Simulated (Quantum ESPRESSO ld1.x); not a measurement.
The run below uses ld1.x (Quantum ESPRESSO 7.5).

```
 &input
    atom='Np',
    iswitch=1,
    rel=2,
    dft='PZ',
    config='[Kr] 4d10 4f14 5s2 5p2',
    rel_dist='average',
    verbosity='high',
    lsmall=.true.,
    prefix='ld1',
    max_out_wfc=37,
    file_charge='ld1.rho',
 /
```

Command: `OMP_NUM_THREADS=1 ld1.x < ld1.in > ld1.out`

It prints, in part:

```
     Program LD1 v.7.5 starts

     --------------------------- All-electron run ----------------------------

     dirac relativistic calculation

     atomic number is 93.00
     dft =PZ   lsd =0 sic =0 latt =0  beta=0.20 tr2=1.0E-14
     Exchange-correlation= PZ
                           (   1   1   0   0   0   0   0)
     mesh =2143 r(mesh) =  99.82319 a.u. xmin = -8.00 dx = 0.00800
     1 Ry =  13.60569312 eV, c = 137.03599908

     n l j   nl                  e(Ry)          e(Ha)          e(eV)
     Spin orbit split results
     1 0 0.5 1S 1( 2.00)   -8796.259214948   -4398.129607474-119679.2035089
     2 0 0.5 2S 1( 2.00)   -1698.280256400    -849.140128200 -23106.2800054
     2 1 0.5 2P 1( 2.00)   -1640.480447679    -820.240223840 -22319.8735454
     2 1 1.5 2P 1( 4.00)   -1343.490609939    -671.745304970 -18279.1209525
     3 0 0.5 3S 1( 2.00)    -473.504363070    -236.752181535  -6442.3550563
     3 1 0.5 3P 1( 2.00)    -447.294587415    -223.647293708  -6085.7528919
     3 1 1.5 3P 1( 4.00)    -378.471021367    -189.235510683  -5149.3605727
     4 0 0.5 4S 1( 2.00)    -163.049436796     -81.524718398  -2218.4006009
     4 1 0.5 4P 1( 2.00)    -151.186101664     -75.593050832  -2056.9917037
     4 1 1.5 4P 1( 4.00)    -132.777211969     -66.388605984  -1806.5259998
     3 2 1.5 3D 1( 4.00)    -337.247937461    -168.623968730  -4588.4919435
     3 2 2.5 3D 1( 6.00)    -323.334892417    -161.667446209  -4399.1953222
     4 2 1.5 4D 1( 4.00)    -113.945157983     -56.972578992  -1550.3028524
     4 2 2.5 4D 1( 6.00)    -110.520144899     -55.260072449  -1503.7031754
     4 3 2.5 4F 1( 6.00)     -85.764286215     -42.882143107  -1166.8825592
     4 3 3.5 4F 1( 8.00)     -84.835953306     -42.417976653  -1154.2519465
     5 0 0.5 5S 1( 2.00)     -75.652110447     -37.826055223  -1029.2993988
     5 1 0.5 5P 1( 0.67)     -70.610547967     -35.305273984   -960.7054469
     5 1 1.5 5P 1( 1.33)     -64.909029658     -32.454514829   -883.1323384
     Averaged results
     1 0     1S 1( 2.00)   -8796.259214948   -4398.129607474-119679.2035089
     2 0     2S 1( 2.00)   -1698.280256400    -849.140128200 -23106.2800054
     2 1     2P 1( 6.00)   -1442.487222519    -721.243611260 -19626.0384834
     3 0     3S 1( 2.00)    -473.504363070    -236.752181535  -6442.3550563
     3 1     3P 1( 6.00)    -401.412210050    -200.706105025  -5461.4913458
     4 0     4S 1( 2.00)    -163.049436796     -81.524718398  -2218.4006009
     4 1     4P 1( 6.00)    -138.913508534     -69.456754267  -1890.0145678
     3 2     3D 1(10.00)    -328.900110435    -164.450055217  -4474.9139707
     4 2     4D 1(10.00)    -111.890150133     -55.945075066  -1522.3430462
     4 3     4F 1(14.00)     -85.233810267     -42.616905133  -1159.6650662
     5 0     5S 1( 2.00)     -75.652110447     -37.826055223  -1029.2993988
     5 1     5P 1( 2.00)     -66.809535761     -33.404767881   -908.9900413

     final scf error:  1.2E-15 reached in  26 iterations

     Etot =  -57002.330812 Ry,  -28501.165406 Ha, -775556.220319 eV

     Ekin =   70509.907202 Ry,   35254.953601 Ha,  959336.159522 eV
     Encl = -143876.320942 Ry,  -71938.160471 Ha,-1957537.070408 eV
     Eh   =   17247.765632 Ry,    8623.882816 Ha,  234667.806245 eV
     Exc  =    -883.682703 Ry,    -441.841352 Ha,  -12023.115678 eV
```

Run on one thread of a shared host, so times are rough (Intel(R) Xeon(R) Processor @ 2.60GHz): 0.75 s of CPU time, 1.5 s wall, 26 iterations on 2143 mesh points.
